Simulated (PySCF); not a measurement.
H$_{5}$OSi$_{2}$, charge +1, singlet, at a GFN2-xTB geometry (a state made from the parent by changing its charge); PySCF with MP2/6-31+G*.

The PySCF input:
```python
from pyscf import gto, scf, mp

mol = gto.Mole()
mol.atom = '''
    Si    1.599546   -0.377732    0.260992
    O     0.112419   -0.027970    0.013900
    Si   -1.588224    0.375492   -0.257898
    H     2.061980   -1.648276   -0.259614
    H     2.382533    0.599916    0.989292
    H    -1.457819    1.762531   -0.679354
    H    -1.935639   -0.595217   -1.285069
    H    -2.108913    0.136177    1.080226
'''
mol.basis = '6-31+g*'
mol.charge = 1
mol.spin = 0
mol.verbose = 4
mol.build()

mf = scf.RHF(mol)
mf.kernel()

pt = mp.MP2(mf, frozen=11)
pt.kernel()
print('E(MP2) = %.10f' % pt.e_tot)
mf.analyze()
```

It wrote (shortened):

```
PySCF version 2.14.0

[INPUT] verbose = 4
[INPUT] num. atoms = 8
[INPUT] num. electrons = 40
[INPUT] charge = 1
[INPUT] spin (= nelec alpha-beta = 2S) = 0
[INPUT] symmetry False subgroup None
[INPUT] Mole.unit = angstrom
[INPUT] Symbol           X                Y                Z      unit          X                Y                Z       unit  Magmom
[INPUT]  1 Si     1.599546000000  -0.377732000000   0.260992000000 AA    3.022703863644  -0.713810028484   0.493203400702 Bohr   0.0
[INPUT]  2 O      0.112419000000  -0.027970000000   0.013900000000 AA    0.212441121197  -0.052855639704   0.026267193131 Bohr   0.0
[INPUT]  3 Si    -1.588224000000   0.375492000000  -0.257898000000 AA   -3.001308384461   0.709577041965  -0.487356588073 Bohr   0.0
[INPUT]  4 H      2.061980000000  -1.648276000000  -0.259614000000 AA    3.896577474331  -3.114790217694  -0.490599358103 Bohr   0.0
[INPUT]  5 H      2.382533000000   0.599916000000   0.989292000000 AA    4.502334852738   1.133676937745   1.869490937223 Bohr   0.0
[INPUT]  6 H     -1.457819000000   1.762531000000  -0.679354000000 AA   -2.754878649187   3.330700876056  -1.283793001628 Bohr   0.0
[INPUT]  7 H     -1.935639000000  -0.595217000000  -1.285069000000 AA   -3.657827586027  -1.124797114685  -2.428428461169 Bohr   0.0
[INPUT]  8 H     -2.108913000000   0.136177000000   1.080226000000 AA   -3.985267990535   0.257337234465   2.041331292634 Bohr   0.0

nuclear repulsion = 147.876032600021
number of shells = 38
number of NR pGTOs = 161
number of NR cGTOs = 72
basis = 6-31+g*
ecp = {}

******** <class 'pyscf.scf.hf.RHF'> ********
method = RHF
initial guess = minao
damping factor = 0
level_shift factor = 0
DIIS = <class 'pyscf.scf.diis.CDIIS'>
diis_start_cycle = 1
diis_space = 8
diis_damp = 0
SCF conv_tol = 1e-09
SCF conv_tol_grad = None
SCF max_cycles = 50
direct_scf = True
direct_scf_tol = 1e-13
Set gradient conv threshold to 3.16228e-05
Initial guess from minao.
init E= -655.508298802395
  HOMO = -0.373024992908829  LUMO = -0.046129662069458  gap/eV = 8.89528
cycle= 1 E= -655.301776517795  delta_E= 0.207  |g|= 0.548  |ddm|= 2.85
  HOMO = -0.631590195986514  LUMO = -0.210812553637831  gap/eV = 11.44994
cycle= 2 E= -655.370335704182  delta_E= -0.0686  |g|= 0.328  |ddm|= 0.957
  HOMO = -0.655543796283628  LUMO = -0.192352311988786  gap/eV = 12.60408
cycle= 3 E= -655.39130822215  delta_E= -0.021  |g|= 0.0658  |ddm|= 0.283
  HOMO = -0.644543051258441  LUMO = -0.175028191123509  gap/eV = 12.77615
cycle= 4 E= -655.392569867828  delta_E= -0.00126  |g|= 0.00727  |ddm|= 0.109
  HOMO = -0.645520904787622  LUMO = -0.176265121962878  gap/eV = 12.76910
cycle= 5 E= -655.39260096281  delta_E= -3.11e-05  |g|= 0.0015  |ddm|= 0.021
  HOMO = -0.645761065505492  LUMO = -0.176315805895421  gap/eV = 12.77426
cycle= 6 E= -655.392602372112  delta_E= -1.41e-06  |g|= 0.000415  |ddm|= 0.00641
  HOMO = -0.645744869359263  LUMO = -0.176302518420621  gap/eV = 12.77418
cycle= 7 E= -655.392602486656  delta_E= -1.15e-07  |g|= 0.000131  |ddm|= 0.00175
  HOMO = -0.645761483855406  LUMO = -0.176277486769492  gap/eV = 12.77531
cycle= 8 E= -655.392602499643  delta_E= -1.3e-08  |g|= 3.36e-05  |ddm|= 0.000419
  HOMO = -0.645762528484681  LUMO = -0.176276993215069  gap/eV = 12.77535
cycle= 9 E= -655.392602500788  delta_E= -1.15e-09  |g|= 6.39e-06  |ddm|= 0.000134
  HOMO = -0.645763533768922  LUMO = -0.176276904678304  gap/eV = 12.77538
cycle= 10 E= -655.392602500826  delta_E= -3.8e-11  |g|= 1.16e-06  |ddm|= 1.87e-05
  HOMO = -0.64576349245354  LUMO = -0.176276807157628  gap/eV = 12.77538
Extra cycle  E= -655.392602500824  delta_E= 1.82e-12  |g|= 4.93e-07  |ddm|= 3.81e-06
converged SCF energy = -655.392602500824

******** <class 'pyscf.mp.mp2.RMP2'> ********
nocc = 9, nmo = 61
frozen orbitals 11
E(RMP2) = -655.715053223953  E_corr = -0.322450723128728
E(SCS-RMP2) = -655.717197123412  E_corr = -0.324594622587753
E_corr(same-spin) = -0.0719379751923694
E_corr(oppo-spin) = -0.250512747936359
E(MP2) = -655.7150532240
**** SCF Summaries ****
Total Energy =                        -655.392602500824410
Nuclear Repulsion Energy =             147.876032600021176
One-electron Energy =                -1193.916676847007011
Two-electron Energy =                  390.648041746161482
Two-electron Coulomb Energy =          441.280748509728653
DFT Exchange-Correlation Energy =      -50.632706763567171
HOMO-LUMO gap [eV] =                    12.775383424837303
**** MO energy ****
MO #1   energy= -69.0748747796974  occ= 2
MO #2   energy= -68.9682993813463  occ= 2
MO #3   energy= -20.7868553825575  occ= 2
MO #4   energy= -6.43027582179019  occ= 2
MO #5   energy= -6.32568049391844  occ= 2
MO #6   energy= -4.53741098115021  occ= 2
MO #7   energy= -4.53516954665764  occ= 2
MO #8   energy= -4.53295489461577  occ= 2
MO #9   energy= -4.4324104698224   occ= 2
MO #10  energy= -4.43019433720651  occ= 2
MO #11  energy= -4.43013542727322  occ= 2
MO #12  energy= -1.55344273815093  occ= 2
MO #13  energy= -1.00547643395617  occ= 2
MO #14  energy= -0.878569093792492 occ= 2
MO #15  energy= -0.810397776420144 occ= 2
MO #16  energy= -0.788735376581581 occ= 2
MO #17  energy= -0.77318882071422  occ= 2
MO #18  energy= -0.720159876786879 occ= 2
MO #19  energy= -0.650301386972799 occ= 2
MO #20  energy= -0.64576349245354  occ= 2
MO #21  energy= -0.176276807157628 occ= 0
MO #22  energy= -0.0957519529168374 occ= 0
MO #23  energy= -0.0782483769447091 occ= 0
MO #24  energy= -0.0535534607419459 occ= 0
MO #25  energy= -0.0496316054390076 occ= 0
MO #26  energy= -0.0399250989276839 occ= 0
MO #27  energy= -0.0375355758172858 occ= 0
MO #28  energy= -0.0202847664599939 occ= 0
 ** Mulliken pop on meta-lowdin orthogonal AOs  **
 ** Mulliken pop  **
 ** Mulliken atomic charges  **
charge of    0Si =      1.31525
charge of    1O =     -0.87110
charge of    2Si =      0.91196
charge of    3H =     -0.03820
charge of    4H =     -0.03828
charge of    5H =     -0.09319
charge of    6H =     -0.09326
charge of    7H =     -0.09317

WARN: System has nonzero charge 1; the dipole moment is origin-dependent.
Location of origin: [0. 0. 0.]

Dipole moment(X, Y, Z, Debye):  4.00076, -0.94237,  0.65868
```
